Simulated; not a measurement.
Isomers of C₂H₆F₁₂OsP₄ (singlet), relaxed with r2SCAN-D4/def2-SVP; total energies from the program at PBE0-D4/def2-TZVP.

```csv
isomer,description,energy (Eh)
A,cis-OsMe2(PF3)4 (C₂H₆F₁₂OsP₄),-2733.56855
B,trans-OsMe2(PF3)4 (C2H6F12OsP4),-2733.54564
```

In the def2 sets Os takes a core potential; there is no spin–orbit coupling. Single mean-field runs in def2-TZVP are fitted with def2-universal-jkfit.

Work out the relative energies (1 Eh = 2625.5 kJ/mol) and the Boltzmann populations at 800 K from electronic energies alone (R = 8.314 J/mol/K).

ΔE: A 0.0, B 60.2 kJ/mol. RT = 6.65 kJ/mol. Factors exp(−ΔE/RT): A 1, B 0.000117; sum 1.000. Populations: A 100.0 %, B 0.0 %. Zero-point energy, vibrational entropy and symmetry numbers are left out and can shift these; an error of 4 kJ/mol changes a ratio by a factor of 1.8. Over the other density-functional and correlated levels in def2 sets, the gap between A and B ranges from 60 to 78 kJ/mol.

Run times: of two timed runs behind this (PBE0-D4/def2-TZVP single point; inputs of 25 atoms), the shorter needed 6 s of wall time and the longer 11 s, on one NVIDIA H100 GPU, with 2 threads of AMD EPYC 7R13. The hosts and some GPUs were shared, and the program was a development build.
